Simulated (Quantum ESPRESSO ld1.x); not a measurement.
Problem. The mean radii <r> (bohr) of the occupied orbitals of an atom or ion are listed with their occupations. All-electron calculation, Dirac Kohn-Sham, relativistic LDA (MacDonald-Vosko exchange, VWN5 correlation), spin-unpolarised, spherical densities, point nucleus. Program: ld1.x of Quantum ESPRESSO 7.5.

| orbital | occ. | <r> |
|---|---|---|
| 1s1/2 | 2 | 0.01264 |
| 2s1/2 | 2 | 0.05219 |
| 2p1/2 | 2 | 0.04199 |
| 2p3/2 | 4 | 0.05286 |
| 3s1/2 | 2 | 0.1352 |
| 3p1/2 | 2 | 0.1265 |
| 3p3/2 | 4 | 0.1453 |
| 3d3/2 | 4 | 0.1247 |
| 3d5/2 | 6 | 0.1301 |
| 4s1/2 | 2 | 0.2758 |
| 4p1/2 | 2 | 0.2710 |
| 4p3/2 | 4 | 0.2999 |
| 4d3/2 | 4 | 0.2871 |
| 4d5/2 | 4 | 0.2949 |
| 7d3/2 | 1 | 1.142 |

Name the element and its charge. Open shells, if any, fill j = l - 1/2 first.

Solution. Z = 97, berkelium, charge +52: Bk52+ in [Kr] 4d8 7d1. The 1s radius gives Z: for a bare nucleus <r> = (2 gamma + 1)/(2Z) with gamma = sqrt(1 - (Z/c)^2), 0.01244 bohr for Z = 97, and screening makes it slightly larger (0.01264 here). The occupations add up to 45, and the charge is Z minus that.

The run behind this took 0.76 s (wall time) on one thread (processor not recorded).
